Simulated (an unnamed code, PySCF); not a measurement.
Two conformers of C2H5BO (SMILES C=CBO), B3LYP-D3(BJ)/def2-TZVP minima.
Conformer 1 (charge 0, multiplicity 1):
```xyz
9

C      1.617    -0.073    -0.018
C      0.384    -0.417    -0.399
B     -0.868     0.247     0.215
O     -2.099    -0.146    -0.213
H      1.777     0.688     0.739
H      2.510    -0.526    -0.436
H      0.272    -1.185    -1.162
H     -0.767     1.096     1.057
H     -2.825     0.315     0.218
```
Conformer 2 (charge 0, multiplicity 1):
```tsv
atom	x (Å)	y (Å)	z (Å)
C	-1.4660	0.2942	0.5460
C	-0.5173	-0.6424	0.4642
B	0.9962	-0.3106	0.3738
O	1.3832	0.9954	0.3785
H	-1.2113	1.3483	0.5528
H	-2.5216	0.0525	0.6087
H	-0.8290	-1.6838	0.4613
H	1.8307	-1.1689	0.3000
H	2.3351	1.1153	0.3194
```

No zero-point or thermal terms.

Rows in 6-31G* carry no dispersion term and start afresh at each structure (6-31G* with six Cartesian d functions). MP2/6-31G* freezes PySCF's default core.

Run with the unnamed code; PySCF for 6-31G* rows, the dispersion terms. Values without a source in brackets are computed.

What is the computed electronic energy of conformer 2 less that of conformer 1 (HF/cc-pVQZ)?

1.6 kcal/mol
